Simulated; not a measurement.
The numbers below are computed, except where a source is named.
Cf4+, 94 electrons, occupied as [Xe] 4f14 5d10 5f9 6s1 6p6 (not the ground configuration). Code: a radial shooting solver on a logarithmic mesh with Libxc functionals. Model: Dirac Kohn-Sham, LDA (Slater exchange, Perdew-Wang correlation), spin-unpolarised, spherical densities, finite nucleus; open shells fill j = l - 1/2 first; Fermi nuclear charge, rms radius 5.84 fm (estimated from 0.836 A^(1/3) + 0.57 fm). Some entries of the table are withheld. Estimate them.

orbital,occ.,eigenvalue (eV),<r> (bohr)
1s1/2,2,-135056.0,0.01241
2s1/2,2,-25887.54,0.05120
2p1/2,2,-25062.28,0.04102
2p3/2,4,-19801.90,0.05209
3s1/2,2,-6697.627,0.1337
3p1/2,2,-6311.431,(1)
3p3/2,4,-5079.557,(2)
3d3/2,4,-4465.146,0.1244
3d5/2,6,-4224.594,0.1301
4s1/2,2,-1799.427,0.2889
4p1/2,2,-1620.259,0.2859
4p3/2,4,-1288.698,0.3242
4d3/2,4,-1003.393,0.3184
4d5/2,6,-943.8608,0.3295
4f5/2,6,-567.5833,0.3132
4f7/2,8,-551.2638,0.3185
5s1/2,2,-444.9272,0.5897
5p1/2,2,-371.5492,0.6082
5p3/2,4,-286.6766,0.6890
5d3/2,4,(3),0.7562
5d5/2,6,(4),0.7838
6s1/2,1,-99.2015,1.278
6p1/2,2,-76.6778,1.402
6p3/2,4,-61.9169,1.620
5f5/2,6,(5),1.082
5f7/2,3,(6),1.109
6d3/2,0,-35.7920,2.106
6d5/2,0,-34.4142,2.182
7s1/2,0,-33.3389,2.769

Answer. 
(1) 3p1/2 <r> (bohr): 0.1250
(2) 3p3/2 <r> (bohr): 0.1448
(3) 5d3/2 eigenvalue (eV): -178.7228
(4) 5d5/2 eigenvalue (eV): -166.0733
(5) 5f5/2 eigenvalue (eV): -48.8071
(6) 5f7/2 eigenvalue (eV): -46.9968

Run time: the run behind this took 0.33 s (wall time) on one thread (processor not recorded).
